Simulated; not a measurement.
Q: All-electron atom: Pa III in [Rn] 5f2 6d1. Method: scalar-relativistic Kohn-Sham, exchange-only B88, spin-unpolarised, spherical densities, point nucleus; computed with a radial shooting solver on a logarithmic mesh with Libxc functionals. Some entries of the table are withheld. Estimate them.

orbital  occ.  eigenvalue (hartree)  <r^2> (bohr^2)  <r> (bohr)
1s          2             -4155.471       0.0002694     0.01386
2s          2             -774.0564        0.004033     0.05821
2p          6                   (1)        0.003591     0.05412
3s          2             -194.9825         0.02584      0.1502
3p          6             -159.1097         0.02762      0.1543
3d         10             -127.5662         0.02299      0.1403
4s          2             -49.61668          0.1197      0.3258
4p          6             -37.90052          0.1396      0.3507
4d         10             -25.96334          0.1527      0.3643
4f         14             -13.24374             (2)         (3)
5s          2             -11.25473          0.5192      0.6817
5p          6              -7.66089          0.6618      0.7680
5d         10              -3.84646          0.9345      0.9070
6s          2              -2.10981           2.540       1.508
6p          6              -1.25261           3.863       1.855
5f          2              -0.51194           3.016       1.557
6d          1              -0.48368           9.366       2.859

A: 
(1) 2p eigenvalue (hartree): -645.1180
(2) 4f <r^2> (bohr^2): 0.1539
(3) 4f <r> (bohr): 0.3623

The calculation behind this took 0.2 s of wall time on one thread (processor not recorded).
